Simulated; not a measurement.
`CC(C)OBS` + H₂ → `BOC(C)C` + H₂S  (hydrogenolysis of a B–S bond)

Isolated molecules relaxed with PBE0-D4/def2-TZVP; ΔE leaves out vibrations. CCSD(T)/CBS is the MP2 limit (def2-TZVPP, def2-QZVPP) plus CCSD(T) − MP2 in def2-TZVPP, frozen cores. This one scheme is used for every species. DFT in def2-TZVPP. Each species was taken in one conformer, which may not be the lowest.

Task: Is it downhill or uphill in electronic energy at CCSD(T)/CBS, and by how much? (Estimate.)

Result: Computed: Uphill: ΔE = +13.3 kcal/mol.

Task: What do these levels give: PBE-D4, r2SCAN-D4, PBE0-D4, ωB97X-V, B2PLYP, PBE, PBE0, MP2/def2-TZVPP, SCS-MP2/def2-TZVPP, CCSD(T)/def2-TZVPP, HF/def2-QZVPP, MP2/CBS(def2)? (An estimate is asked.)

Result: The calculation gave: PBE-D4 15.4, r2SCAN-D4 15.5, PBE0-D4 14.4, ωB97X-V 12.9, B2PLYP 12.6, PBE 14.3, PBE0 13.4, MP2/def2-TZVPP 14.8, SCS-MP2/def2-TZVPP 12.8, CCSD(T)/def2-TZVPP 13.0, HF/def2-QZVPP 7.6, MP2/CBS(def2) 15.1 kcal/mol.

Largest T1 diagnostic among the species: 0.012.

The D4 term adds +1.8 kcal/mol with B3LYP and +1.0 kcal/mol with PBE0; it sums over pairs of atoms, weighted by their polarisabilities, and B3LYP, whose exchange is more repulsive, gets the larger term. In def2-TZVPP, CCSD(T) changes the Hartree–Fock value by +5.1 kcal/mol (the triples alone add +1.4 kcal/mol) and MP2 changes it by +6.9 kcal/mol. From PBE to PBE0 (25 % exact exchange), in def2-TZVPP and without D4, ΔE moves by −0.9 kcal/mol.

B3LYP here is the variant with VWN-RPA as its local correlation; programs differ in this.

Wall-clock times of runs on species here (2 to 15 atoms): PBE-D4/def2-TZVPP single point (4 runs), 0.1 to 19 s each on 2 to 4 threads, plus one NVIDIA H100 GPU for one of the runs; MP2/def2-QZVPP single point (2 runs), 31 s each on 2 to 4 threads, plus one NVIDIA H100 GPU for one of the runs. The processor was AMD EPYC 7R13 (where recorded). Some hosts and some GPUs were shared, so the times are rough. The program was a development build.
